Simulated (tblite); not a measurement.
Record of a relaxation.

Compound: C5H9AlAsF3.
SMILES with atom numbers: `[CH3:1][C:2]#[C:3][Al@-:4]([CH3:5])([AsH3+:6])[C:7]([F:8])([F:9])[F:10]` (hydrogens: H11, H12, H13 on C1; H14, H15, H16 on C5; H17, H18, H19 on As6)
Bond orders are those of one Lewis drawing.

Computed with GFN2-xTB (tblite), gas phase: L-BFGS steps from a force-field or distance-geometry start until the largest atomic force falls under 0.01 eV/Å. 7 of its 171 geometries are shown.

Step 0: E = -892.2106 eV, largest atomic force 3.954 eV/Å
```
atom  x, y, z in Å  |  force x, y, z in eV/Å
C1      3.584   -0.667    1.237   -0.596  -0.046  -0.026
C2      2.205   -0.443    0.749    3.662  -0.575   1.377
C3      1.095   -0.273    0.368   -3.083   0.924  -0.570
Al4    -0.724    0.026   -0.278    1.879  -1.429  -1.135
C5     -0.802   -0.315   -2.222   -0.447   0.317   0.228
As6    -1.392    2.323    0.186    0.066  -0.716   0.163
C7     -1.962   -1.223    0.662    0.889   0.228  -0.221
F8     -3.245   -1.012    0.218   -0.070  -0.606   0.672
F9     -1.584   -2.534    0.408   -0.928   0.916   0.621
F10    -1.913   -0.994    2.031   -0.665  -0.609  -0.437
H11     4.220   -0.962    0.386   -0.173   0.102   0.472
H12     3.958    0.270    1.691   -0.083  -0.485  -0.237
H13     3.571   -1.468    2.011    0.089   0.526  -0.581
H14    -0.496   -1.361   -2.441   -0.286   0.752  -0.052
H15    -1.839   -0.136   -2.588    0.548  -0.252  -0.367
H16    -0.112    0.383   -2.736   -0.338  -0.401  -0.071
H17    -2.642    2.312    1.122    0.735   0.922  -0.602
H18    -0.203    3.054    0.895   -1.216   0.171  -0.454
H19    -1.728    3.031   -1.159    0.016   0.260   1.222
```

Step 28: E = -893.8110 eV, largest atomic force 0.322 eV/Å
```
atom  x, y, z in Å  |  force x, y, z in eV/Å
C1      3.689   -0.661    1.331    0.067  -0.037   0.040
C2      2.330   -0.457    0.894    0.158   0.020   0.009
C3      1.193   -0.257    0.517   -0.117   0.021  -0.025
Al4    -0.427   -0.358   -0.503   -0.086   0.142   0.174
C5     -0.847   -0.396   -2.422   -0.053   0.119   0.105
As6    -1.490    2.125    0.256    0.018  -0.036   0.055
C7     -1.929   -1.191    0.644   -0.003  -0.016  -0.053
F8     -3.216   -0.909    0.244    0.203   0.019   0.123
F9     -1.823   -2.551    0.562   -0.126   0.058   0.129
F10    -1.912   -0.895    1.981   -0.059  -0.016  -0.219
H11     4.294   -0.956    0.475    0.091   0.014  -0.049
H12     4.104    0.242    1.770   -0.007   0.104  -0.007
H13     3.730   -1.454    2.071   -0.018  -0.123   0.121
H14    -0.634   -1.377   -2.874   -0.130   0.281  -0.089
H15    -1.906   -0.141   -2.593    0.077  -0.182  -0.103
H16    -0.252    0.369   -2.939   -0.005  -0.167  -0.138
H17    -2.607    2.671    1.089    0.065  -0.064  -0.047
H18    -0.518    3.090    0.864   -0.072  -0.108  -0.036
H19    -1.790    3.115   -0.827   -0.003  -0.030   0.012
```

Step 57: E = -894.0198 eV, largest atomic force 0.117 eV/Å
```
atom  x, y, z in Å  |  force x, y, z in eV/Å
C1      3.736   -0.626    1.436    0.011   0.023  -0.009
C2      2.427   -0.453    0.850   -0.082  -0.084   0.003
C3      1.312   -0.330    0.373    0.007  -0.013  -0.029
Al4    -0.346   -0.389   -0.615    0.011  -0.018  -0.050
C5     -0.956   -0.344   -2.498   -0.001   0.036   0.013
As6    -1.431    1.875    0.220    0.002   0.033  -0.019
C7     -1.857   -1.171    0.594    0.032  -0.025   0.011
F8     -3.028   -0.592    0.125   -0.006  -0.041   0.009
F9     -2.188   -2.434    0.905   -0.045  -0.019  -0.012
F10    -1.683   -0.536    1.811    0.025   0.031   0.050
H11     4.444   -0.919    0.662    0.035  -0.018  -0.006
H12     4.077    0.303    1.889    0.001   0.031   0.037
H13     3.702   -1.404    2.199   -0.002   0.022  -0.001
H14    -0.844   -1.275   -3.064    0.001   0.039   0.011
H15    -2.024   -0.078   -2.536   -0.012  -0.036   0.010
H16    -0.426    0.432   -3.066    0.023  -0.029  -0.039
H17    -2.592    2.198    1.082    0.017  -0.019  -0.002
H18    -0.539    2.820    0.936   -0.004   0.026   0.030
H19    -1.794    2.934   -0.763   -0.013   0.060  -0.007
```

Step 85: E = -894.0393 eV, largest atomic force 0.091 eV/Å
```
atom  x, y, z in Å  |  force x, y, z in eV/Å
C1      3.705   -0.614    1.481    0.001   0.012  -0.009
C2      2.417   -0.542    0.827   -0.044   0.062  -0.004
C3      1.333   -0.448    0.279    0.023   0.001   0.017
Al4    -0.335   -0.421   -0.694    0.007  -0.017  -0.043
C5     -1.002   -0.359   -2.558    0.002   0.022   0.028
As6    -1.375    1.905    0.168   -0.079   0.017  -0.041
C7     -1.823   -1.138    0.586    0.009  -0.031   0.040
F8     -3.021   -0.569    0.195    0.016  -0.007  -0.009
F9     -2.135   -2.392    0.954   -0.002   0.039   0.005
F10    -1.552   -0.469    1.773    0.006  -0.030  -0.014
H11     4.473   -0.881    0.754    0.007  -0.037   0.015
H12     3.961    0.353    1.915   -0.028   0.004   0.005
H13     3.686   -1.360    2.275   -0.009  -0.005  -0.031
H14    -0.905   -1.288   -3.127   -0.002  -0.020  -0.001
H15    -2.073   -0.103   -2.557   -0.015  -0.011   0.012
H16    -0.495    0.414   -3.149    0.017   0.010  -0.011
H17    -2.558    2.062    1.045    0.019   0.001  -0.026
H18    -0.542    2.769    1.037    0.039   0.015   0.029
H19    -1.771    3.088   -0.665    0.032  -0.025   0.037
```

Step 113: E = -894.0637 eV, largest atomic force 0.037 eV/Å
```
atom  x, y, z in Å  |  force x, y, z in eV/Å
C1      3.595   -0.562    1.542   -0.016   0.007   0.002
C2      2.371   -0.445    0.780    0.007  -0.001  -0.036
C3      1.350   -0.330    0.126    0.012  -0.022   0.021
Al4    -0.334   -0.393   -0.818   -0.004   0.001   0.018
C5     -1.103   -0.410   -2.638   -0.012   0.008  -0.020
As6    -1.361    1.909    0.102    0.008  -0.001   0.007
C7     -1.706   -1.138    0.573    0.012   0.011   0.007
F8     -2.947   -0.602    0.284    0.011  -0.015  -0.002
F9     -1.956   -2.384    1.008   -0.001  -0.011  -0.009
F10    -1.337   -0.431    1.712   -0.026   0.026   0.004
H11     4.417   -0.857    0.887   -0.018   0.006   0.017
H12     3.839    0.391    2.011    0.003   0.007  -0.011
H13     3.474   -1.314    2.322    0.005  -0.004  -0.012
H14    -1.022   -1.357   -3.181    0.011   0.001   0.002
H15    -2.178   -0.175   -2.583    0.000  -0.001   0.016
H16    -0.646    0.354   -3.281    0.000  -0.005  -0.018
H17    -2.560    2.097    0.951    0.000   0.003  -0.007
H18    -0.450    2.351    1.182   -0.007   0.004   0.009
H19    -1.454    3.304   -0.439    0.017  -0.015   0.010
```

Step 142: E = -894.0703 eV, largest atomic force 0.034 eV/Å
```
atom  x, y, z in Å  |  force x, y, z in eV/Å
C1      3.609   -0.535    1.535   -0.015   0.005  -0.004
C2      2.391   -0.440    0.761   -0.007  -0.017   0.000
C3      1.363   -0.352    0.115    0.002  -0.001   0.000
Al4    -0.327   -0.399   -0.823    0.006  -0.012   0.017
C5     -1.133   -0.419   -2.628    0.007  -0.002  -0.003
As6    -1.298    1.905    0.136   -0.008   0.025   0.021
C7     -1.707   -1.139    0.565   -0.011  -0.001  -0.009
F8     -2.934   -0.634    0.174    0.017   0.003   0.008
F9     -1.963   -2.389    0.987    0.004   0.032  -0.001
F10    -1.448   -0.414    1.722    0.000  -0.015   0.007
H11     4.442   -0.829    0.896   -0.008   0.005  -0.008
H12     3.836    0.428    1.993    0.011   0.003   0.005
H13     3.487   -1.279    2.322    0.006   0.007   0.000
H14    -1.057   -1.375   -3.157   -0.003  -0.001  -0.002
H15    -2.209   -0.196   -2.540    0.004   0.003  -0.006
H16    -0.704    0.337   -3.297   -0.002   0.002  -0.005
H17    -2.579    2.132    0.847    0.007  -0.007  -0.005
H18    -0.498    2.297    1.320   -0.019  -0.015  -0.016
H19    -1.279    3.310   -0.387    0.010  -0.014   0.002
```

Step 170: E = -894.0725 eV, largest atomic force 0.010 eV/Å
```
atom  x, y, z in Å  |  force x, y, z in eV/Å
C1      3.626   -0.506    1.512    0.001   0.002  -0.001
C2      2.393   -0.444    0.760   -0.010  -0.001  -0.001
C3      1.353   -0.382    0.129    0.000  -0.002   0.007
Al4    -0.337   -0.420   -0.807   -0.004   0.004  -0.007
C5     -1.124   -0.430   -2.621    0.002   0.002   0.003
As6    -1.283    1.892    0.159    0.001  -0.005   0.005
C7     -1.742   -1.139    0.566    0.003  -0.005   0.004
F8     -2.950   -0.589    0.174   -0.007   0.000  -0.005
F9     -2.041   -2.389    0.958    0.001   0.001   0.003
F10    -1.475   -0.450    1.740    0.000   0.004  -0.004
H11     4.450   -0.795    0.860   -0.001  -0.002  -0.006
H12     3.846    0.468    1.949    0.002   0.003   0.003
H13     3.533   -1.239    2.313    0.003   0.001   0.001
H14    -1.061   -1.391   -3.143   -0.002  -0.004  -0.002
H15    -2.195   -0.184   -2.553    0.000   0.000   0.001
H16    -0.670    0.311   -3.290    0.005   0.001  -0.002
H17    -2.612    2.176    0.750    0.002  -0.004   0.002
H18    -0.580    2.220    1.419    0.000   0.000  -0.004
H19    -1.141    3.299   -0.333    0.004   0.007   0.001
```

Question: Summarise the path.

Answer: The energy falls by 1.8619 eV from step 0 to step 170; nine tenths of that is first reached at step 32. It rises by more than 0.2 meV at step 33. The largest force goes from 3.954 to 0.010 eV/Å. Among the bonds Al4–As6 changes most, from 2.437 to 2.678 Å; the atoms move by 0.620 Å rms after alignment.

Question: Follow the three bonds and two angles with the largest change from start to end.

Answer: 
```tsv
step	E above end (eV)	largest force (eV/Å)	Al4–As6 (Å)	Al4–C7 (Å)	As6–H18 (Å)	C3–Al4–C5 (°)	As6–Al4–C7 (°)
0	1.8619	3.954	2.437	1.994	1.565	109.6	109.3
7	0.4635	0.627	2.545	2.044	1.484	128.8	94.2
15	0.3197	0.336	2.673	2.069	1.495	130.7	91.9
22	0.2895	0.163	2.738	2.059	1.488	130.3	89.9
30	0.2280	0.533	2.865	2.060	1.488	138.7	82.9
37	0.1285	0.190	2.730	2.063	1.492	139.6	83.7
44	0.0860	0.170	2.675	2.088	1.491	138.2	83.1
52	0.0615	0.150	2.652	2.091	1.483	138.7	81.0
59	0.0503	0.107	2.647	2.092	1.480	138.7	80.6
67	0.0408	0.085	2.677	2.090	1.483	138.5	81.1
74	0.0378	0.056	2.689	2.087	1.485	138.9	81.0
81	0.0360	0.031	2.699	2.086	1.486	139.6	80.4
89	0.0313	0.069	2.689	2.094	1.488	140.3	79.5
96	0.0227	0.155	2.687	2.095	1.478	141.7	79.1
103	0.0131	0.053	2.677	2.091	1.479	142.4	80.0
111	0.0093	0.036	2.682	2.089	1.479	142.1	80.1
118	0.0064	0.085	2.682	2.090	1.481	142.0	79.7
126	0.0050	0.026	2.682	2.093	1.480	142.2	79.6
133	0.0035	0.032	2.686	2.094	1.479	142.8	79.8
140	0.0025	0.022	2.680	2.091	1.481	142.9	80.0
148	0.0015	0.019	2.679	2.092	1.479	143.7	79.8
155	0.0012	0.016	2.678	2.091	1.479	143.6	79.8
163	0.0004	0.021	2.676	2.092	1.479	142.9	79.8
170	0.0000	0.010	2.678	2.092	1.479	142.4	79.8
```

The cost below is that of the whole relaxation. On Arm Neoverse N1, one thread, on a shared host, this took 3.1 s of wall time.
